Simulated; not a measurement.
Correlation energies from several functionals, in hartree. Species: Ra [Rn] 7s2; Pb4+ [Xe] 4f14 5d10; K [Ar] 4s1; Pa23+ [Xe] 4f14. Method: non-relativistic Kohn-Sham, PBE, spin-polarised, spherical densities, point nucleus; computed with a radial shooting solver on a logarithmic mesh with Libxc functionals. Every spin shell is full or empty, so the densities are truly spherical. Functionals are evaluated on that one density, not self-consistently.

| functional | Ra | Pb4+ | K | Pa23+ |
|---|---|---|---|---|
| PW92 | -9.1827 | -8.3682 | -1.4889 | -7.9891 |
| VWN5 | -9.2186 | -8.4024 | -1.4958 | -8.0192 |
| PZ | -9.1939 | -8.3754 | -1.4864 | -8.0059 |
| Chachiyo | -9.0854 | -8.2801 | -1.4628 | -7.9233 |
| PBE | -5.4274 | -4.9276 | -0.73101 | -4.4815 |
| PBEsol | -6.0715 | -5.5060 | -0.84921 | -5.0347 |
| LYP | -4.7557 | -4.3245 | -0.78142 | -3.9201 |
| P86 | -6.1086 | -5.5260 | -0.83390 | -5.1245 |
| PW91 | -5.8198 | -5.2879 | -0.79943 | -4.8690 |
| AM05 | -8.6623 | -7.8958 | -1.3537 | -7.5391 |
| OP (B88) | -4.6606 | -4.2623 | -0.75287 | -3.8842 |
| TPSS | -5.4257 | -4.9253 | -0.73380 | -4.4828 |
| SCAN | -5.4679 | -4.9286 | -0.72230 | -4.5119 |
| r2SCAN | -5.4885 | -4.9430 | -0.72931 | -4.5257 |
| B95 | -6.7584 | -6.1382 | -0.85480 | -5.8586 |

Timing: 4 timed runs behind this needed 0.15 to 0.3 s of wall time each, on one thread (processor not recorded).
